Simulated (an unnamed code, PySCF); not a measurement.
Reaction R1 + R2 → P1 + P2, each structure at its B3LYP-D3(BJ)/def2-SVP stationary point, reached from a drawn start (curvature not checked).
R1: SiCl4 (SMILES Cl[Si](Cl)(Cl)Cl), charge 0, multiplicity 1.
R2, H4O4Si (SMILES O[Si](O)(O)O) (charge 0, multiplicity 1):
```xyz
9

O     -0.638    -1.214     0.921
Si     0.000     0.000     0.000
O      0.501    -0.702    -1.409
O      1.178     0.707     0.918
O     -1.041     1.209    -0.429
H     -1.085    -1.914     0.431
H      0.584    -0.105    -2.162
H      1.657     0.112     1.506
H     -1.156     1.908     0.225
```
P1: Cl3H3O4Si2 (SMILES O[Si](O)(O)O[Si](Cl)(Cl)Cl), charge 0, multiplicity 1.
P2: HCl (SMILES Cl), charge 0, multiplicity 1.

P less R. No zero-point or thermal terms. One arrangement of each flexible species, with no search for the lowest.

Cores are frozen in the correlated methods. CBS(a, b) extrapolates the correlation energy as X⁻³ and adds the Hartree–Fock energy of set b.

Programs: unnamed code (Gaussian basis) for Hartree–Fock, density functionals and correlated methods; PySCF for the D3/D4 terms. All values are computed, each at the level named.

PBE/def2-TZVPP gives -3.49 kcal/mol for the reaction energy.

Q: Where do these levels fall relative to PBE: PBE-D3(BJ)/def2-TZVPP, r2SCAN/def2-TZVPP, B3LYP/def2-TZVPP, wB97M-V/def2-TZVPP, MP2/CBS(cc-pV(T+d)Z, cc-pV(Q+d)Z), MP2/CBS(cc-pV(T+d)Z, cc-pV(Q+d)Z) + ΔCCSD(T)/cc-pV(T+d)Z.

A: PBE-D3(BJ)/def2-TZVPP -1.61; r2SCAN/def2-TZVPP -2.95; B3LYP/def2-TZVPP -2.24; wB97M-V/def2-TZVPP -3.95; MP2/CBS(cc-pV(T+d)Z, cc-pV(Q+d)Z) -3.06; MP2/CBS(cc-pV(T+d)Z, cc-pV(Q+d)Z) + ΔCCSD(T)/cc-pV(T+d)Z -4.26 kcal/mol. 0 of 6 lie above PBE; the widest gap is to MP2/CBS(cc-pV(T+d)Z, cc-pV(Q+d)Z) + ΔCCSD(T)/cc-pV(T+d)Z.

The unnamed code is a quantum-chemistry and plane-wave program.
